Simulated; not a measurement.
```yaml
crystal:
  periodic: [false, false, false]
  atoms:
    - {symbol: C, position_ang: [-0.573752, 1.478284, -0.213128]}
    - {symbol: C, position_ang: [-0.156468, 0.226183, -0.272630]}
    - {symbol: Si, position_ang: [0.591870, -1.265619, 0.426039]}
    - {symbol: Se, position_ang: [-0.153686, -1.112901, -1.691294]}
    - {symbol: H, position_ang: [-1.027486, 1.986949, -1.057038]}
    - {symbol: H, position_ang: [-0.468543, 2.041497, 0.708780]}
    - {symbol: H, position_ang: [2.052252, -1.318099, 0.658007]}
    - {symbol: H, position_ang: [-0.172186, -2.093293, 1.385463]}
basis:
  gaussian: {orbitals: def2-TZVPP, nuclear_model: gaussian}
hamiltonian: {xc: {name: revPBE}, dispersion: d3bj, pseudopotentials: {relativity: none}}
output: {forces: true}
```

```sh
$ dft run in.yaml --threads 2 --pin off --events-out ev --progress --plain --max-ram 4352MiB
```

It prints (some lines left out):

```
Functional definition: revPBE
1271 factors; their error is unknown
mean field evaluation 1: about -75336.8325 eV, gradient 9.3e1 eV
mean field evaluation 2: about -75151.5131 eV, gradient 2.2e2 eV
mean field evaluation 4: about -75356.0239 eV, gradient 3.1e1 eV
mean field evaluation 8: about -75358.7431 eV, gradient 3.2e-1 eV
mean field evaluation 16: about -75358.6876 eV, gradient 5.8e-4 eV
mean field -75358.68763993 eV, -2769.3806908143 hartree, gradient 1.8e-5 eV, S^2 0.000000; 0 other end points of the search recorded, 0 dependent functions left out
reference -75358.68768950 eV, -2769.3806926359 hartree; 32, 32 occupied and 176, 176 virtual orbitals, 1271 factors
Total energy: -75359.17711829 eV, -2769.3986788124 hartree
Atom 0 at    -0.573752     1.478284    -0.213128 Å, force    -0.186991     0.557717     0.023955 eV/Å
Atom 1 at    -0.156468     0.226183    -0.272630 Å, force     0.151751    -0.340872     0.101658 eV/Å
Atom 2 at     0.591870    -1.265619     0.426039 Å, force     0.129819    -0.124399     0.263085 eV/Å
Atom 3 at    -0.153686    -1.112901    -1.691294 Å, force    -0.108510    -0.233042    -0.579611 eV/Å
Atom 4 at    -1.027486     1.986949    -1.057038 Å, force    -0.104309     0.131313    -0.180443 eV/Å
Atom 5 at    -0.468543     2.041497     0.708780 Å, force     0.019113     0.136345     0.204070 eV/Å
Atom 6 at     2.052252    -1.318099     0.658007 Å, force     0.194549    -0.013114     0.036326 eV/Å
Atom 7 at    -0.172186    -2.093293     1.385463 Å, force    -0.095423    -0.113948     0.130961 eV/Å
Dipole moment:     0.067981     0.029708     0.239846 e Å
```

It took 4.2 s on 2 threads of an Arm Neoverse V1 on a shared host, with 0.25 GiB of host memory at the peak.
